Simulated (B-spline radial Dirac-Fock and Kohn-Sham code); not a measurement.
The computed values come from a radial finite-basis atomic code: Dirac-Fock energy differences between relaxed states, corrected for Breit and QED terms. Free neutral atoms.

Question: Order these X-ray lines by photon energy, lowest first.
A. Ag Lη
B. Xe Lγ3
C. Lr Mα2
D. Xe Lγ5
E. Ra Mα2
F. Pr Lη

Answer: A (2804.5 eV), E (2820.7 eV), C (4199.3 eV), D (4885.0 eV), F (4931.8 eV), B (5302.1 eV).
